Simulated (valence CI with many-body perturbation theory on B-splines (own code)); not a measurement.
## Rn⁵⁺: what the settings do

Calculated by valence CI with perturbative core correlation (CI+MBPT): three valence electrons over a frozen Dirac-Fock core [Xe] 4f14 5d10, a basis of 6 s, 6 p, 5 d, 3 f, 1 g functions for each j, with the one-electron correlation potential Σ1, the two-electron term Σ2, the three-electron term Σ3, Breit, model QED; selected CI, second order for the rest, scaled by the run's own slope (own B-spline code, finite nucleus).

With an open or low-lying f shell, different configurations can be misplaced against each other by up to about 5,000 cm⁻¹. No measured spectrum was set against this ion. As an estimate, levels hold to about 250 cm⁻¹ or 0.2 % of their energy and the worst to 1 %, as in measured heavy ions of charge 2 to 7; those with d or f electrons hold less well. The list stops below the first excitations out of the core.

The reference run has the lowest level 6s²6p ²P°_1/2 and an ionisation energy of 65.0890 eV. Its largest variational space holds 3619 state functions.

Names give the largest LS component (configuration and term), which can be under half, so a name can repeat, a term be missing and a line seem to break the LS rules; names also repeat where a configuration has a term twice. Letters in brackets count levels of one name in rising energy.

Changed runs:
A. hole-hole ladder in Σ2 on → off
B. cutoff of virtual states (hartree) 14792 → 120
C. logarithmic knot step 0.27 → 0.4; highest l with Σ1, explicit Σ2 and valence Breit (higher l get mean screening factors) 3 → 2
D. Davidson tolerance 2e-05 → 0.03 (bad on purpose)

Excitation energies of the reference run in cm⁻¹, and shifts in cm⁻¹:

```
                 Level  Reference        A        B        C         D
         6s²6p ²P°_3/2      44846      -13      -59      -31      +1.6
          6s6p² ⁴P_1/2     105360      -79      -32     -117      +1.7
          6s6p² ⁴P_3/2     136298     -107      -82     -218      +5.1
      6s6p² ⁴P_5/2 [a]     146538      -94      -85      -73       +19
          6s6p² ²D_3/2     160363      -77      -86      +28      +7.6
          6s6p² ²P_1/2     168579      -57      -79      -13       +21
      6s6p² ⁴P_5/2 [b]     185797      -84     -129     -115       +12
          6s²6d ²D_3/2     195436      -36      -98     +437      +7.9
         5f6s² ²F°_5/2     200533      -23     +7.3    +6505       +12
         5f6s² ²F°_7/2     201629      -28     -0.8    +5901       +14
          6s²6d ²D_5/2     206516      -45     -112     +568       +11
          6s6p² ²S_1/2     213829      -25     -137     +105      +9.1
Ionisation energy (eV)    65.0890  -0.0058  -0.0255  -0.0188  -0.00019
```

Run times: 5 timed runs behind this took 28 to 49 s of wall time each (median 48 s), on one thread of Intel Xeon 6975P-C (Granite Rapids). The hosts were shared, so the times are rough.
